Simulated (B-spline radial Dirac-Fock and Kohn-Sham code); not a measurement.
Elastic scattering of 5.48 keV electrons by atomic hassium

Method: relativistic (Dirac) partial waves in the static field of the Dirac-Fock atom with Furness-McCarthy exchange, without polarisation or absorption potentials. Computed with a radial finite-basis atomic code.

Input of the calculation (task.json; shells as n, l, electrons):

```json
{"items": [{
  "Z": 108,
  "q": 0,
  "cfg": [[1, 0, 2], [2, 0, 2], [2, 1, 6], [3, 0, 2], [3, 1, 6], [3, 2, 10], [4, 0, 2], [4, 1, 6], [4, 2, 10], [4, 3, 14], [5, 0, 2], [5, 1, 6], [5, 2, 10], [5, 3, 14], [6, 0, 2], [6, 1, 6], [6, 2, 6], [7, 0, 2]],
  "A": 269,
  "rrms": 5.9666,
  "do": "elastic",
  "energies": [[5480.0, 0]],
  "theta": [5, 10, 15, 20, 25, 30, 35, 40, 45, 50, 55, 60, 65, 70, 75, 80, 85, 90, 95, 100, 105, 110, 115, 120, 125, 130, 135, 140, 145, 150, 155, 160, 165, 170, 175]
}]}
```

Run with: `python xray2_run.py task.json out`

| θ (°) | dσ/dΩ (Å²/sr) | Sherman function |
| --- | --- | --- |
| 5 | 12.3 | 0.000 |
| 10 | 1.79 | 0.003 |
| 15 | 0.558 | 0.005 |
| 20 | 0.258 | -0.004 |
| 25 | 0.143 | -0.025 |
| 30 | 0.0880 | -0.039 |
| 35 | 0.0587 | -0.027 |
| 40 | 0.0419 | 0.017 |
| 45 | 0.0310 | 0.078 |
| 50 | 0.0232 | 0.132 |
| 55 | 0.0173 | 0.151 |
| 60 | 0.0130 | 0.109 |
| 65 | 0.0101 | -0.006 |
| 70 | 0.00841 | -0.164 |
| 75 | 0.00780 | -0.287 |
| 80 | 0.00794 | -0.313 |
| 85 | 0.00849 | -0.250 |
| 90 | 0.00909 | -0.143 |
| 95 | 0.00939 | -0.024 |
| 100 | 0.00916 | 0.095 |
| 105 | 0.00829 | 0.212 |
| 110 | 0.00685 | 0.332 |
| 115 | 0.00507 | 0.463 |
| 120 | 0.00331 | 0.593 |
| 125 | 0.00202 | 0.588 |
| 130 | 0.00163 | 0.082 |
| 135 | 0.00253 | -0.411 |
| 140 | 0.00492 | -0.441 |
| 145 | 0.00882 | -0.353 |
| 150 | 0.0140 | -0.268 |
| 155 | 0.0200 | -0.200 |
| 160 | 0.0263 | -0.146 |
| 165 | 0.0322 | -0.102 |
| 170 | 0.0370 | -0.065 |
| 175 | 0.0401 | -0.032 |

The total elastic cross section is 1.52 Å², the first transport cross section 0.144 Å² and the second, weighted with (3/2) sin²θ, 0.177 Å². The mean deflection is ⟨1 − cos θ⟩ = 0.0949, and 3.6 % of the collisions scatter beyond 90°.

On this grid of angles the cross section has minima near 75°, 130°.
